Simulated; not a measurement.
Reactions of C₂H₈AlN (`[CH3][Al]([CH3])[NH2]`).

Program: an electronic-structure code. Geometries: PBE0-D4/def2-TZVP. ΔE: electronic, gas phase. CCSD(T)/CBS is the MP2 limit (def2-TZVPP, def2-QZVPP) plus CCSD(T) − MP2 in def2-TZVPP, frozen cores. This one scheme is used for every species, atoms too. Open shells (•) are unrestricted, without spin–orbit coupling. Spin–orbit coupling would lower the free atoms: a little for Al, C. Bonds to Br, Se are less sure, by a few kJ/mol each and by 10 to 20 or more in all where they break to atoms, as the def2 sets lack core-valence functions. Scalar relativity is left out up to krypton. One conformer a species, not always the lowest.

```tsv
reaction	CCSD(T)/CBS(def2) (kJ/mol)
`[CH3][Al]([CH3])[NH2]` + H₂Se → `[CH3][Al]([CH3])[SeH]` + NH₃	-37
`[CH3][Al]([CH3])[NH2]` + H₂S → `[CH3][Al]([NH2])[SH]` + CH₄	-123
`[CH3][Al]([CH3])[NH2]` + BH₃ → `[BH2][Al]([CH3])[NH2]` + CH₄	23
`[CH3][Al]([CH3])[NH2]` → `CC[NH][AlH2]`	122
`[CH3][Al]([CH3])[NH2]` → `[CH3][Al][NH2]`• + `[CH3]`•	?
`[CH3][Al]([CH3])[NH2]` → Al• + 2 C• + 8 H• + N•	4321
`[CH3][Al]([CH3])[NH2]` + `CB(N)S` → `[CH3][Al]([NH2])[NH2]` + `CB(C)S`	14
`[CH3][Al]([CH3])[NH2]` + `OB(O)O` → `[CH3][Al]([CH3])[O]B(O)O` + NH₃	-54
`[CH3][Al]([CH3])[NH2]` + HBr → `[CH3][Al]([NH2])[Br]` + CH₄	?
`[CH3][Al]([CH3])[NH2]` + H₂ → `[CH3][AlH][CH3]` + NH₃	?
```

Question: Fill in the missing values. (Estimate.)

Answer: Computed: `[CH3][Al]([CH3])[NH2]` → `[CH3][Al][NH2]`• + `[CH3]`•: +366.3 kJ/mol; `[CH3][Al]([CH3])[NH2]` + HBr → `[CH3][Al]([NH2])[Br]` + CH₄: -180.7 kJ/mol; `[CH3][Al]([CH3])[NH2]` + H₂ → `[CH3][AlH][CH3]` + NH₃: +82.0 kJ/mol.

Largest T1 diagnostic: 0.018, for Al•.

Wall times of runs on species here (2 to 15 atoms): PBE0-D4/def2-TZVPP single point (21 runs), 0.05 to 4.9 s each on 2 to 4 threads, plus one NVIDIA H100 GPU for one of the runs; PBE0-D4/def2-TZVP vibrational analysis (19 runs), 0.15 s to 3.7 min each on 2 to 4 threads. They ran on various AMD EPYC, Arm Neoverse and Intel Xeon processors (where recorded). Some hosts and some GPUs were shared, so the times are rough. The program was a development build.
